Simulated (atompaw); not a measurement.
How hard is this Tm (Z = 69) PAW (atompaw) potential?

* Element: thulium (Tm)
* Generator: atompaw 4.2.0.5
* Type: PAW
* Functional: PBE
* Relativity: scalar-relativistic
* Frozen core: [Kr] 4d10
* Valence charge: 23
* Reference configuration: 4f13 5s2 5p6 5d0 6s1.5 6p0.5
* Partial waves: 5s (bound): rc 2.30 bohr; 6s (bound): rc 2.50 bohr; 5p (bound): rc 2.20 bohr; 6p (bound): rc 2.50 bohr; 5d (bound, empty): rc 2.50 bohr; 5d channel at 0.85 Ry: rc 2.50 bohr; 4f (bound): rc 1.10 bohr; 4f channel at 0.25 Ry: rc 1.10 bohr
* Local potential: troulliermartins scheme with l = 4 at 0 Ry, radius 2.35 bohr
* Core correction: smooth core density matched at 1.90 bohr
* Augmentation charge: sinc compensation charge, radius 2.40 bohr; PAW radius 2.50 bohr; waves and projectors: custom polynom vanderbiltortho

The pseudo-atom Hamiltonian at the reference potential is diagonalised in spherical Bessel functions j_l(qr) that vanish at 20 bohr, with q² up to the cutoff. All-electron valence levels (Ry): 5s -3.9838, 6s -0.3188, 5p -2.0375, 6p -0.1086, 5d -0.0985, 4f -0.2859.

Question: How do the lowest levels (Ry) of each channel move with the cutoff, and are there ghosts?

Answer:

| cutoff (Ry) | s #1 | s #2 | s #3 | p #1 | p #2 | d #1 | f #1 | f #2 | Σ f·Δε (mRy) |
| --- | --- | --- | --- | --- | --- | --- | --- | --- | --- |
| 8 | -3.9734 | -0.3184 | -0.0189 | -1.8271 | -0.1052 | -0.0784 | 0.0790 | 0.1932 | 6029.4 |
| 15 | -3.9830 | -0.3187 | -0.0189 | -2.0363 | -0.1085 | -0.0982 | 0.0790 | 0.1932 | 4752.2 |
| 25 | -3.9837 | -0.3188 | -0.0189 | -2.0372 | -0.1085 | -0.0984 | 0.0790 | 0.1930 | 4745.3 |
| 35 | -3.9838 | -0.3188 | -0.0189 | -2.0375 | -0.1085 | -0.0985 | 0.0790 | 0.1930 | 4743.8 |
| 50 | -3.9838 | -0.3188 | -0.0189 | -2.0375 | -0.1085 | -0.0985 | 0.0790 | 0.1926 | 4743.1 |
| 70 | -3.9838 | -0.3188 | -0.0189 | -2.0375 | -0.1085 | -0.0985 | -0.1137 | 0.0791 | 2237.7 |
| 100 | -3.9838 | -0.3188 | -0.0189 | -2.0375 | -0.1085 | -0.0985 | -0.2768 | 0.0791 | 118.0 |
| 140 | -3.9838 | -0.3188 | -0.0189 | -2.0375 | -0.1085 | -0.0985 | -0.2811 | 0.0791 | 62.4 |
| 180 | -3.9838 | -0.3188 | -0.0189 | -2.0375 | -0.1085 | -0.0985 | -0.2852 | 0.0791 | 8.8 |
| 260 | -3.9838 | -0.3188 | -0.0189 | -2.0375 | -0.1085 | -0.0985 | -0.2858 | 0.0791 | 1.4 |
| 400 | -3.9838 | -0.3188 | -0.0189 | -2.0375 | -0.1085 | -0.0985 | -0.2859 | 0.0791 | 0.0 |

Result: no extra level below or beside the all-electron valence levels (s, p, d, f tested); 10 mRy is reached at 180 Ry and 1 mRy at over 300 Ry.

Run time: the atompaw run behind this took 37 s (wall time) on one thread (processor not recorded).
